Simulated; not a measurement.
Polarisabilities and homonuclear dispersion coefficients (atomic units). Calculated with a radial shooting solver on a logarithmic mesh with Libxc functionals: scalar-relativistic Kohn-Sham, exchange-only LDA, spin-polarised, spherical densities, finite nucleus; open shells are filled with parallel spins first (spin-orbit coupling, left out, can overturn this in heavy ions); Fermi nuclear charge, rms radius of each element as measured or else 0.836 A^(1/3) + 0.57 fm. Response by self-consistent Sternheimer equations with the Hartree and adiabatic exchange-only LDA kernel, the relativistic mass of each level held fixed and spin-orbit coupling left out. For heavy and open-shell atoms this level of theory can miss by tens of per cent. "Uncoupled" leaves out the induced potential. Quadrupole and octupole values are given only where no p, d or f shell is open.

species      configuration  alpha1 (bohr^3)  alpha1, uncoupled  alpha2 (bohr^5)  alpha3 (bohr^7)     C6    C8  recommended alpha1
Lr2+         [Rn] 5f14 7s1            24.39              38.82            321.2             1790  173.7  7111                   -
Am            [Rn] 5f7 7s2            157.2              311.1                -                -      -     -          131 +/- 25
Bh       [Rn] 5f14 6d5 7s2            56.91              120.7                -                -  735.6     -            38 +/- 4
Os2+         [Xe] 4f14 5d6            12.10              18.95                -                -  78.52     -                   -
Db3+         [Rn] 5f14 6d2            10.98              17.25                -                -  70.18     -                   -
No3+             [Rn] 5f13            6.367              14.16                -                -  44.09     -                   -
Rf+      [Rn] 5f14 6d1 7s2            46.49              86.09                -                -  489.0     -                   -

Recommended values: Schwerdtfeger and Nagle, table of static dipole polarisabilities (2023 update), measured or computed.

Timing: 7 timed runs behind this needed 1.6 to 4.8 s of wall time each (median 2.1 s), on one thread (processor not recorded).
